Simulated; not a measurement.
Starting geometry of a relaxation: [AlOCl2]−, start shape: T-shaped, trans Cl/O.

```xyz
4

Al    -0.5906     0.0000     0.1449
O     -0.5906     0.0000     1.9279
Cl    -0.5906     0.0000    -2.2177
Cl     1.7719     0.0000     0.1449
```
Charge -1, spin multiplicity 1.

Calculation: B3LYP (VWN5)-D3(BJ)/def2-TZVPD, restricted as run.

After 7 energy evaluations the energy has fallen by 44.7 kcal/mol and the intended bonds are there, in a shape that is trigonal planar. The end point (C2v): minimum.

Final distances Al1–O2 1.623 Å, Al1–Cl3 2.178 Å, Al1–Cl4 2.178 Å; angles at Al1 105, 128, 128°.

Bonds are judged by distance (1.2 times the sum of covalent radii, 1.32 for bridging hydrogen, 1.5 where pieces are held stiffly; atoms across a flat four-ring of two O, N, S or halogen bridges, and doubly bridged s-block atoms, are not joined).
